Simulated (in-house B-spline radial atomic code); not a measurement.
The outermost shell (largest non-relativistic mean radius) with and without relativity; Dirac values are averaged over j. Computed with a radial B-spline atomic code at the basis-set limit: non-relativistic Hartree-Fock and Dirac-Hartree-Fock, averages of the configuration (point nuclei without relativity, finite nuclei with it).

| ion | configuration | outermost shell | radius non-relativistic (bohr) | radius Dirac (bohr) | radius change (%) | level non-relativistic (eV) | level Dirac (eV) | spin-orbit splitting (eV) |
| --- | --- | --- | --- | --- | --- | --- | --- | --- |
| Mg6+ | [He] 2s2 2p2 | 2s | 0.60964 | 0.6082 | -0.23562 | -247.198 | -247.74 | - |
| Ca6+ | [Ne] 3s2 3p2 | ? | ? | ? | ? | ? | ? | ? |
| Sr6+ | [Ar] 3d10 4s2 4p2 | 4p | 1.3788 | 1.3705 | -0.60336 | -102.655 | -103.1 | 1.5791 |
| Ba6+ | [Kr] 4d10 5s2 5p2 | ? | ? | ? | ? | ? | ? | ? |
| Ra6+ | [Xe] 4f14 5d10 6s2 6p2 | 6p | 1.9174 | 1.8463 | -3.7108 | -76.410 | -78.861 | 7.7343 |

Question: Fill in the row of Ca6+.

Answer: outermost shell: 3p; radius non-relativistic (bohr): 1.0911; radius Dirac (bohr): 1.0895; radius change (%): -0.14795; level non-relativistic (eV): -125.363; level Dirac (eV): -125.47; spin-orbit splitting (eV): 0.52927.

Question: Fill in the row of Ba6+.

Answer: outermost shell: 5p; radius non-relativistic (bohr): 1.7216; radius Dirac (bohr): 1.6992; radius change (%): -1.3067; level non-relativistic (eV): -84.169; level Dirac (eV): -85.014; spin-orbit splitting (eV): 2.8133.

Question: Which member changes most?

Answer: Radium (Ra6+): its 6p shell contracts by 3.7 %.

Timing: 10 timed runs behind this needed 0.03 to 2.6 s of wall time each (median 0.28 s), on one thread (processor not recorded).
